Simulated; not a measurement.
The numbers below are computed, except where a source is named.
All-electron atom: Pa2+ in [Rn] 5f2 6d1 (the NIST ground configuration). Level of theory: scalar-relativistic Kohn-Sham, exchange-only B88, spin-unpolarised, spherical densities, point nucleus (a radial shooting solver on a logarithmic mesh with Libxc functionals).

Normalised radial functions P(r) = r R(r), r in bohr:

r,5f
0.001619,0.0000
0.002211,0.0000
0.003021,0.0000
0.004128,0.0000
0.005594,0.0000
0.007642,0.0000
0.01044,0.0001
0.01415,0.0004
0.01933,0.0011
0.02641,0.0031
0.03579,0.0083
0.04889,0.0217
0.0668,0.0522
0.09126,0.1128
0.1237,0.2089
0.169,0.3283
0.2308,0.4021
0.3128,0.3327
0.4274,0.0598
0.5839,-0.3470
0.7913,-0.6961
1.081,-0.8426
1.477,-0.7622
2.018,-0.5547
2.734,-0.3360
3.736,-0.1615
5.103,-0.0575
6.917,-0.0137
9.449,-0.0017

5f: eigenvalue -13.931 eV, 1 radial node at r = 0.449 bohr, <r> = 1.56 bohr, 90 % of the charge inside 2.55 bohr.

Run time: the calculation behind this took 0.26 s on one thread (processor not recorded).
